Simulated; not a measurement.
`[I][GeH]1[BH][CH2]1` + H–F → `[F][GeH]1[BH][CH2]1` + HI at 600 K and 1 bar (ligand exchange at a Ge–I bond).

Calculated with an electronic-structure code (gas phase, PBE0-D4/def2-TZVP geometries, no zero-point term in ΔE). CBS: MP2 limit from def2 TZ/QZ plus the TZ coupled-cluster correction, frozen cores. This one scheme is used for every species. def2 core potentials past Kr. For Ge, I outer-core shells are correlated without core-valence functions, which leaves a few kJ/mol of doubt a bond. Scalar relativity is left out up to krypton.

```csv
species,CCSD(T)/CBS energy (Eh),H − E (kJ/mol),S (J/(mol·K))
`[I][GeH]1[BH][CH2]1`,-2438.78800,174.0,428.0
H–F,-100.39570,42.3,194.0
`[F][GeH]1[BH][CH2]1`,-2241.13155,175.5,393.5
HI,-298.03592,31.6,227.0
```

H − E and S are ideal-gas, rigid-rotor, harmonic terms from PBE0-D4/def2-TZVP, for one conformer and one mirror image of each species. 1 Eh = 2625.50 kJ/mol, R = 8.31446 J/(mol·K).

Task: By hand: ΔE, ΔH, ΔS and ΔG.

Result: ΔE = (-2241.13155) + (-298.03592) − (-2438.78800) − (-100.39570) = 0.01623 Eh = 42.6 kJ/mol. Δ(H − E) = 175.5 + 31.6 − 174.0 − 42.3 = -9.2, so ΔH = 33.4 kJ/mol. ΔS = 393.5 + 227.0 − 428.0 − 194.0 = -1.5 J/(mol·K). ΔG = 33.4 − 600 × (-1.5)/1000 = 34.3 kJ/mol.

Task: By hand: the equilibrium constant, and the temperature at which ΔG would vanish if ΔH and ΔS stayed fixed.

Result: log₁₀ K = −ΔG/(RT ln 10) = -3.0. ΔH and −TΔS have one sign here, so there is no such temperature. One of them is within its doubt of zero, so this could turn.

The number of gas molecules stays the same, so ΔS is small and ΔH decides. A doubt of 5 kJ/mol in ΔE shifts log₁₀ K by 0.4 here. Other conformers and mirror images would add mixing entropy, several J/(mol·K) or more a flexible species. These are equilibria of isolated gas molecules and say nothing of rates. Largest T1 diagnostic: 0.013 (customary marks: 0.02 for closed shells, 0.045 for open ones).

Wall times of runs on species here (2 to 8 atoms): PBE0-D4/def2-TZVP relaxation (4 runs), 0.76 to 32 s each; PBE0-D4/def2-TZVP vibrational analysis (4 runs), 1.2 s to 1.7 min each. They ran on 2 to 4 threads of Arm Neoverse V2 (where recorded). Some hosts were shared, so the times are rough. The program was a development build.
